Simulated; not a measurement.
trans-Ni(MeOH)2(malonaldehydate)2 (C8H14NiO6). The state is a triplet with charge 0. Geometry PBE-D4/def2-SVP, basis def2-TZVP.

```csv
run,HOMO (eV),LUMO (eV)
A,-5.98,-1.56
B,-4.80,-2.15
C,-6.19,-1.35
D,-4.22,-2.94
```

B3LYP takes the VWN-RPA correlation. Single mean-field runs in def2-TZVP are fitted with def2-universal-jkfit.

HOMO and LUMO are taken over both spins.

Question: The runs used B3LYP, PBE, PBE0, r2SCAN. Estimate which is which.

Answer: A B3LYP (20 % exact exchange); B r2SCAN (0 % exact exchange); C PBE0 (25 % exact exchange); D PBE (0 % exact exchange). Exact exchange lowers occupied and raises empty levels; among semilocal functionals meta-GGAs tend to open the gap a little, and such runs are hard to tell apart. The gap grows from 1.28 eV (PBE) to 4.84 eV (PBE0).

Cost: 4 timed runs behind this (inputs of 29 atoms) needed 5 to 6.5 s of wall time each, on one NVIDIA H100 GPU, with 2 threads of AMD EPYC 7R13. Of these: PBE-D4/def2-TZVP single point, 5 s. The hosts and some GPUs were shared, and the program was a development build.
